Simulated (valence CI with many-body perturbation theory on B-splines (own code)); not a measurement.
**Hyperfine factors and g values of Fr XLVI**

Computed by relativistic CI+MBPT: six valence electrons over a frozen Dirac-Fock core [Kr], radial functions for each j: 7 s, 7 p, 8 d, 6 f, 4 g, 1 h, with the one-electron correlation potential Σ1 (screened to all orders), the two-electron term Σ2, the three-electron term Σ3, Breit, model QED; selected single and double excitations, second order for the rest, scaled by the run's own slope (own B-spline code, finite nucleus).

The last digits are not significant, and no measured levels were compared; by estimate large intervals hold to a few tenths of a per cent, small ones and those within an open d or f shell to about a per cent. Among the levels kept, up to 690 cm⁻¹ of a level comes from second order outside the variational space, and about a tenth of that is noise between levels of different J, which matters for small intervals. The list stops below the first excitations out of the core. Only levels of the ground parity were solved; by the run's estimate the other parity begins above the list, which can be wrong where configurations are misplaced.

A/g_I is the dipole constant over the nuclear g factor μ/I (μ in nuclear magnetons, uniformly magnetised nucleus), B/Q the quadrupole constant per barn. Both hold the static response of the core; the bare values leave it out. Large factors of s and p1/2 electrons are usually good to 5 to 10 %; those of open d and f shells near neutrality can be off by tens of per cent, and small factors of p3/2, d and f electrons come from cancelling terms and can be off by a factor of two or in sign, in half-filled shells by more. B is blank for J = 1/2, where it vanishes, and for nearly pure S terms. Energies count from the lowest level. Levels with J = 0 are left out.

Levels are named by their leading jj configuration (3d3/2^4 stands for four electrons in 3d with j = 3/2), which in mixed levels can hold well under half, so a name can repeat and another be missing. Letters in brackets count levels of one name in rising energy.

| Level | E (eV) | g | A/g_I (MHz) | A/g_I bare | B/Q (MHz/b) | B/Q bare |
| --- | --- | --- | --- | --- | --- | --- |
| (4d3/2^4 4d5/2^2) J=4 | 0.00 | 1.233 | 17700 | 18400 | 33700 | 32500 |
| (4d3/2^4 4d5/2^2) J=2 | 3.57 | 1.251 | 17300 | 18200 | -20800 | -20000 |
| (4d3/2^3 4d5/2^3) J=3 [a] | 38.20 | 1.336 | 10100 | 11300 | -486 | -573 |
| (4d3/2^3 4d5/2^3) J=4 [a] | 38.86 | 1.185 | 18700 | 19300 | 31400 | 30500 |
| (4d3/2^3 4d5/2^3) J=1 [a] | 40.53 | 1.252 | 18700 | 19600 | -12300 | -11700 |
| (4d3/2^3 4d5/2^3) J=5 | 42.94 | 1.130 | 23300 | 23600 | 17900 | 17400 |
| (4d3/2^3 4d5/2^3) J=6 | 43.29 | 1.102 | 26300 | 26500 | -35700 | -34600 |
| (4d3/2^3 4d5/2^3) J=2 [a] | 45.97 | 0.994 | 32300 | 32000 | -24600 | -23700 |
| (4d3/2^3 4d5/2^3) J=3 [b] | 46.81 | 1.065 | 28600 | 28600 | 5160 | 4790 |
| (4d3/2^3 4d5/2^3) J=1 [b] | 53.08 | 1.246 | 10500 | 11200 | 25400 | 24500 |
| (4d3/2^3 4d5/2^3) J=4 [b] | 53.55 | 1.052 | 29600 | 29600 | -30500 | -29600 |
| (4d3/2^3 4d5/2^3) J=2 [b] | 53.70 | 1.122 | 24300 | 24500 | 47400 | 45700 |
| (4d3/2^3 4d5/2^3) J=3 [c] | 54.19 | 1.061 | 29300 | 29300 | -40600 | -39200 |
| (4d3/2^2 4d5/2^4) J=2 [a] | 79.31 | 1.433 | 964 | 2600 | -10400 | -10000 |
| (4d3/2^2 4d5/2^4) J=4 [a] | 82.52 | 1.104 | 24700 | 24900 | 8110 | 8050 |
| (4d3/2^2 4d5/2^4) J=3 [a] | 83.62 | 1.203 | 17200 | 17800 | -12200 | -11700 |
| (4d3/2^2 4d5/2^4) J=5 | 84.76 | 1.091 | 26900 | 27100 | -24600 | -23700 |
| (4d3/2^2 4d5/2^4) J=6 | 86.68 | 1.052 | 29300 | 29300 | -34400 | -33100 |
| (4d3/2^2 4d5/2^4) J=3 [b] | 87.63 | 0.983 | 33600 | 33300 | -314 | -284 |
| (4d3/2^2 4d5/2^4) J=1 | 88.16 | 0.984 | 34100 | 33700 | -11200 | -10800 |
| (4d3/2^2 4d5/2^4) J=4 [b] | 89.83 | 1.044 | 30700 | 30600 | 738 | 601 |
| (4d3/2^2 4d5/2^4) J=2 [b] | 90.17 | 1.050 | 29800 | 29700 | -23700 | -23000 |
| (4d3/2^2 4d5/2^4) J=2 [c] | 95.77 | 0.898 | 39900 | 39100 | 1940 | 1940 |
| (4d3/2^2 4d5/2^4) J=4 [c] | 98.01 | 1.157 | 21100 | 21500 | -39000 | -37600 |
| (4d3/2^2 4d5/2^4) J=2 [d] | 105.80 | 1.029 | 30500 | 30300 | 37000 | 35800 |
| (4d3/2 4d5/2^5) J=1 | 123.94 | 1.495 | -5790 | -3890 | -7250 | -6950 |
| (4d3/2 4d5/2^5) J=4 | 130.22 | 1.033 | 30700 | 30600 | -8630 | -8010 |
| (4d3/2 4d5/2^5) J=2 | 132.58 | 1.174 | 20700 | 21200 | -42600 | -41300 |
| (4d3/2 4d5/2^5) J=3 | 133.59 | 1.066 | 28000 | 28000 | -37100 | -35800 |

Cost: the run behind this took 19 min on one thread of Intel Xeon at 2.3 GHz. The host was shared, so the time is rough.
